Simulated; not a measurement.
Values are calculated unless marked as measured or tabulated.
Effect of the nuclear size on neutral seaborgium, [Rn] 5f14 6d4 7s2. Code: a radial shooting solver on a logarithmic mesh with Libxc functionals. Model: Dirac Kohn-Sham, LDA (Slater exchange, Perdew-Wang correlation), spin-unpolarised, spherical densities, finite nucleus; open shells are shared between the two j in proportion to 2j + 1; Fermi nuclear charge, rms radius 5.97 fm. The rms radius is varied about that value; shifts are against it.

rms radius (fm)  total energy shift (eV)  density at nucleus (e/bohr^3)  1s1/2 shift (meV)  2s1/2 shift (meV)  6s1/2 shift (meV)  6p1/2 shift (meV)  7s1/2 shift (meV)  6d5/2 shift (meV)  7p1/2 (empty) shift (meV)
4.8986                              -486                      2.393e+07            -178000             -35300               -144              -9.98              -12.3               5.87                       1.40
5.7399                              -105                      2.107e+07             -38500              -7610              -31.1              -2.17              -2.64               1.27                      0.301
5.9666                                 0                      2.043e+07              0.000              0.000              0.000              0.000              0.000              0.000                      0.000
6.1516                              86.2                      1.993e+07              31600               6250               25.6               1.79               2.17              -1.04                     -0.247
6.9511                               464                      1.807e+07             171000              33700                138               9.69               11.7              -5.61                      -1.33

Slopes of the eigenvalues against <r^2> in GHz/fm^2, as finite differences over the two radii next to the reference (eigenvalue slopes, not the field-shift constants of lines): 1s1/2 3460000, 2s1/2 685000, 6s1/2 2800, 6p1/2 195, 7s1/2 237, 6d5/2 -114, 7p1/2 (empty) -27.1.

Timing: 5 timed runs behind this took 0.18 to 0.2 s of wall time each (median 0.18 s), on one thread (processor not recorded).
